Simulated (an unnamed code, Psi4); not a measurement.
System: methoxy(dimethyl)borane, C$_{3}$H$_{9}$BO, net charge 0, singlet state. SMILES: CB(C)OC
Structure (B3LYP-D3(BJ)/def2-TZVP (unnamed code) minimum search):
```
B
O 1 1.3630
C 2 1.4212 1 122.88
H 3 1.0888 2 107.58 1 179.50
H 3 1.0924 4 108.98 2 120.76
H 3 1.0924 4 108.97 5 118.54
C 1 1.5715 2 116.45 3 179.98
H 7 1.0905 1 113.30 2 -0.15
H 7 1.0955 8 108.51 1 123.00
H 7 1.0955 8 108.49 9 114.06
C 1 1.5795 2 121.17 3 -0.03
H 11 1.0902 1 112.80 2 -179.82
H 11 1.0955 12 107.70 1 -123.24
H 11 1.0956 12 107.68 13 -113.62
```
Charge 0, spin multiplicity 1.

Property: atomisation energy, in kcal/mol. Conventions: six Cartesian d functions in 6-31G* and its kin unless marked 5d; 6-311+G** with 5d; non-relativistic; frozen cores in correlated levels; atomisation electronic, to ground-state atoms; UHF or UKS for open shells; dispersion terms only where a functional's name holds one; LANL2DZ all-electron up to Ne; no spin-orbit coupling. CBS(X,Y): correlation extrapolated as X^-3; Hartree-Fock from the larger set. Ab initio and DFT rows: single points at B3LYP-D3(BJ) geometries (unnamed code).

Coupled cluster (unnamed code) is a level with limits of its own, used here on species with T1 under 0.025 (0.045 for open shells) and stable references: CCSD(T)/CBS(cc-pVTZ,cc-pVQZ).

Value to compare with, CCSD(T)/CBS(cc-pVTZ,cc-pVQZ) (unnamed code): 1327.1 kcal/mol.

```csv
level,program,atomisation energy (kcal/mol),difference
HF/LANL2DZ,unnamed code,957.9,-369.2
HF/6-311+G**,unnamed code,1005.4,-321.7
PBE/STO-3G,unnamed code,1631.8,304.7
PBE/6-311+G**,unnamed code,1341.1,14.0
B3LYP/3-21G,unnamed code,1317.0,-10.1
B3LYP/LANL2DZ,unnamed code,1289.2,-37.9
B3LYP/6-31G*,unnamed code,1327.6,0.5
B3LYP/6-31+G*,unnamed code,1316.6,-10.5
B3LYP/6-31G**,unnamed code,1336.2,9.1
B3LYP/cc-pVDZ,unnamed code,1306.6,-20.5
PBE0/6-31G*,unnamed code,1334.9,7.8
wB97X-D/6-311+G**,Psi4,1321.5,-5.6
MP2/3-21G,unnamed code,1166.6,-160.5
MP2/LANL2DZ,unnamed code,1138.1,-189.0
B3LYP/def2-TZVPD,unnamed code,1322.8,-4.3
wB97M-V/def2-TZVPD,unnamed code,1332.4,5.3
```

Among the 14 habitual levels, HF/LANL2DZ lies farthest from CCSD(T)/CBS(cc-pVTZ,cc-pVQZ) (unnamed code) (-369.2 kcal/mol) and B3LYP/6-31G* nearest (0.5); 5 of 14 lie above it, and their mean absolute difference is 104.4 kcal/mol, the median 17.2. One case shows no general order.

The levels are drawn from those run, B3LYP/6-31G* more often than the rest, none by its result; left out are runs that failed, that the program found above a lower state of the same kind, or whose <S^2> lies over 0.5 above the pure value.
